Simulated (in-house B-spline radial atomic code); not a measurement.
Ionising the bohrium ion Bh³⁺ with different functionals

Computed with a B-spline radial code for spherical atoms: scalar-relativistic (spin-free X2C) Hamiltonian, Fermi nucleus of rms radius 5.97332 fm, spin-polarised at highest spin, spherical fractional occupations for the functionals, the average over the highest-spin determinants for Hartree-Fock. The ionisation energy is the difference of two self-consistent energies, [Rn] 5f14 6d4 → [Rn] 5f14 6d3, without Breit or QED terms; ε is the level of the shell that loses the electron (its least bound occupied spin orbital). There is no spin-orbit coupling in this Hamiltonian.

Hybrids are left out here: with spherical fractional occupations of an open shell their exact exchange keeps a self-interaction that integer-occupation calculations don't have.

| method | rung | ΔSCF (eV) | -ε(6d) (eV) |
| --- | --- | --- | --- |
| Hartree-Fock | Hartree-Fock | 36.40 | 36.97 |
| LDA VWN5 | LDA | 37.65 | 32.08 |
| LDA PW92 | LDA | 37.64 | 32.07 |
| LDA exchange-only | LDA | 36.51 | 31.01 |
| PBE | GGA | 37.42 | 31.87 |
| PBEsol | GGA | 37.48 | 31.93 |
| BLYP | GGA | ? | ? |
| RPBE | GGA | 37.35 | 31.81 |
| PW91 | GGA | 37.50 | 31.95 |
| BP86 | GGA | 37.50 | 31.95 |
| AM05 | GGA | 37.46 | 31.91 |
| OLYP | GGA | 37.40 | 31.82 |
| TPSS | meta-GGA | 37.33 | 31.80 |
| SCAN | meta-GGA | 37.74 | 32.18 |
| r2SCAN | meta-GGA | 37.62 | 32.12 |
| M06-L | meta-GGA | 36.87 | 31.38 |
| revTPSS | meta-GGA | ? | ? |

Problem. What does revTPSS give?

Solution. ΔSCF 37.35 eV, and -ε(6d) = 31.81 eV.

Problem. What does BLYP give?

Solution. ΔSCF 37.16 eV, and -ε(6d) = 31.58 eV.

Problem. How do they compare with the NIST value?

Solution. NIST lists 37.3 eV ± 0.5 (semi-empirical, ground level to ground level). Errors run from -0.90 to +0.44 eV; all lie within about twice that uncertainty, so the table can't rank the methods. Hartree-Fock also lacks correlation.

Cost: 17 timed runs behind this took 0.54 to 1.7 s of wall time each (median 0.61 s), on one thread (processor not recorded).
